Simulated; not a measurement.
Reaction (redistribution): `C[BH][GeH3]` + `[AlH2][N]([SiH3])[SiH3]` → `[AlH2][BH][GeH3]` + `CN([SiH3])[SiH3]`

Calculated with an electronic-structure code (gas phase, PBE0-D4/def2-TZVP geometries, no zero-point term in ΔE). CBS: MP2 limit from def2 TZ/QZ plus the TZ coupled-cluster correction, frozen cores. Functionals use def2-TZVPP. HSE06 is defined as in plane-wave codes. For Ge outer-core shells are correlated without core-valence functions, which leaves a few kJ/mol of doubt a bond. Scalar relativity is left out up to krypton.

```
 level  ΔE (kJ/mol)
PBE-D4        205.6
B2PLYP        219.3
  PBE0        208.1
 HSE06        208.0
```

Task: What does CCSD(T)/CBS give? (Best estimate.)

Result: The calculation gave: +218.1 kJ/mol. The listed levels differ from it by -12.5, 1.2, -10.0, -10.1 kJ/mol.

Largest T1 diagnostic among the species: 0.013.

Leaving LDA and LC-ωPBE aside and taking each functional with its dispersion term where it has one, the values, not all of them listed here, spread over 19.8 kJ/mol, from revPBE-D4 to ωB97M-V. LDA lies +6.2 kJ/mol from PBE without D4. At CCSD(T), def2-SVP lies −11.8 kJ/mol from the extrapolated value and def2-TZVPP −2.2 kJ/mol.

CCSD(T)/CBS has its own doubt, a few kJ/mol and more with outer-core shells, so smaller differences from it don't rank the levels.

Wall-clock times of runs on species here (9 to 13 atoms): revPBE-D4/def2-TZVPP single point (4 runs), 1.6 to 2.8 s each; PBE0-D4/def2-TZVP vibrational analysis (4 runs), 86 s to 2.6 min each. They ran on 2 to 4 threads of various Arm Neoverse and Intel Xeon processors (where recorded). Some hosts were shared with other jobs. The program was a development build.
